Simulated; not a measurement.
Coupled-cluster diagnostics for Sb3.

Geometry of the doublet (r2SCAN-D4/def2-SVP):

Cartesian coordinates in Å:
```
Sb 0.001 0.001 0.000
Sb 1.412 -1.220 1.761
Sb -1.412 1.220 -1.761
```

In the def2 sets Sb takes a core potential; there is no spin–orbit coupling. Correlated methods freeze 12 core orbitals; core or outer-core shells of Sb are correlated, in sets that lack core-valence functions. Another isomer (doublet) lies 1.70 eV lower at PBE0-D4/def2-TZVP; other spin states weren't run for this one.

Question: Estimate the CCSD(T) correlation energy, the shares of MP2 and (T), T1 and the reference's ⟨S²⟩ for: charge 0, doublet, own geometry in def2-SVP; and the rough time on 4 threads of Arm Neoverse V1 on a shared host.

Answer: 
```csv
state,basis,correlation (eV),MP2 share (%),(T) share (%),T1,⟨S²⟩ (pure),wall time,remarks
"charge 0, doublet, own geometry",def2-SVP,-9.325,81.3,6.2,0.053,1.91 (0.75),8.5 s,"large T1, spin-contaminated"
```
Customary marks for T1 are 0.02 (closed shells), 0.045 (open shells) and about 0.05 (3d metals). T1 exceeds 0.02 in 1 of 1 rows and 0.045 in 1; the higher it lies, the less the single-reference result can be trusted.
